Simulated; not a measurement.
`[F][In]([F])[Cl]` + `CC(C)(C)N` → `CC(C)(C)[NH][In]([F])[F]` + HCl  (ligand exchange at the In–Cl bond)

Program: an electronic-structure code. Geometries: PBE0-D4/def2-TZVP. ΔE: electronic, gas phase. CCSD(T)/CBS is the MP2 limit (def2-TZVPP, def2-QZVPP) plus CCSD(T) − MP2 in def2-TZVPP, frozen cores. This one scheme is used for every species. DFT in def2-TZVPP. HSE06 is defined as in plane-wave codes. Elements past krypton have def2 core potentials. For In outer-core shells are correlated without core-valence functions, which leaves a few kJ/mol of doubt a bond. One conformer a species, not always the lowest.

`[F][In]([F])[Cl]`:

```xyz
4

F     1.390   -0.207   -1.353
In    0.050   -0.002    0.011
F     0.736    0.118    1.803
Cl   -2.176    0.091   -0.460
```

`CC(C)(C)N`:

Z-matrix (Å, degrees):
```
C
C 1 1.523
H 1 1.092 2 111.0
H 1 1.092 2 110.3 3 -120.7
H 1 1.094 2 110.8 3 119.7
C 2 1.523 1 110.0 3 61.6
C 2 1.530 1 109.8 3 -59.2
N 2 1.464 1 107.4 3 178.2
H 6 1.092 2 110.3 1 59.1
H 6 1.094 2 110.8 1 178.8
H 6 1.092 2 111.0 1 -61.6
H 7 1.094 2 110.6 1 -179.3
H 7 1.094 2 111.7 1 60.5
H 7 1.094 2 110.6 1 -59.7
H 8 1.014 2 110.0 1 179.4
H 8 1.014 2 110.0 1 62.3
```

`CC(C)(C)[NH][In]([F])[F]`:

```xyz
18

C    -1.157   -1.007   -1.176
C    -0.141   -0.294   -0.286
C     0.768    0.581   -1.137
C     0.693   -1.326    0.471
N    -0.901    0.574    0.620
In    0.007    1.896    1.815
F    -0.881    2.749    3.313
F     1.760    2.683    1.546
H    -0.652   -1.652   -1.899
H    -1.824   -1.635   -0.578
H    -1.764   -0.281   -1.719
H     1.493    1.124   -0.521
H     0.180    1.310   -1.699
H     1.336   -0.025   -1.845
H     0.059   -1.931    1.125
H     1.216   -2.000   -0.212
H     1.448   -0.830    1.090
H    -1.638    0.065    1.093
```

HCl:

Z-matrix (Å, degrees):
```
Cl
H 1 1.279
```

Is it downhill or uphill in electronic energy at CCSD(T)/CBS, and by how much? (An estimate is asked.)

The calculation gave: Uphill: ΔE = +76.0 kJ/mol.

What do these levels give: PBE-D4, r2SCAN-D4, HSE06-D4, BHLYP-D4, PBE-QIDH, PBE, r2SCANh, r2SCAN0, BHLYP, MP2/def2-SVP, CCSD/def2-SVP, CCSD/def2-TZVPP? (An estimate is asked.)

The calculation gave: PBE-D4 79.8, r2SCAN-D4 86.5, HSE06-D4 88.3, BHLYP-D4 93.1, PBE-QIDH 89.1, PBE 86.9, r2SCANh 91.3, r2SCAN0 94.9, BHLYP 103.3, MP2/def2-SVP 82.0, CCSD/def2-SVP 87.0, CCSD/def2-TZVPP 81.8 kJ/mol.

Largest T1 diagnostic among the species: 0.016.

Leaving LDA and LC-ωPBE aside and taking each functional with its dispersion term where it has one, the values, not all of them listed here, spread over 16.5 kJ/mol, from BLYP-D4 to BHLYP-D4. LDA lies −16.1 kJ/mol from PBE without D4. From BLYP to BHLYP (50 % exact exchange), in def2-TZVPP and without D4, ΔE moves by +12.9 kJ/mol. At CCSD(T), def2-SVP lies +6.3 kJ/mol from the extrapolated value and def2-TZVPP +0.2 kJ/mol.

Wall times of runs on species here (2 to 18 atoms): CCSD(T)/def2-QZVPP single point, 0.95 s on 2 threads; PBE0-D4/def2-TZVPP single point (4 runs), 0.2 to 6.5 s each on 2 to 4 threads, plus one NVIDIA H100 GPU for one of the runs; CCSD(T)/def2-SVP single point (4 runs), 0.1 to 10 s each on 2 to 4 threads, plus one NVIDIA H100 GPU for one of the runs; r2SCAN-D4/def2-TZVPP single point (4 runs), 0.6 to 6.5 s each on 2 to 4 threads, plus one NVIDIA H100 GPU for one of the runs; PBE0-D4/def2-TZVP relaxation (4 runs), 0.65 to 34 s each on 2 to 4 threads, plus one NVIDIA H100 GPU for one of the runs; PBE0-D4/def2-TZVP vibrational analysis (3 runs), 1.5 s to 5.1 min each on 2 to 4 threads. The processor wasn't recorded. Some GPUs were shared with other jobs. The program was a development build.
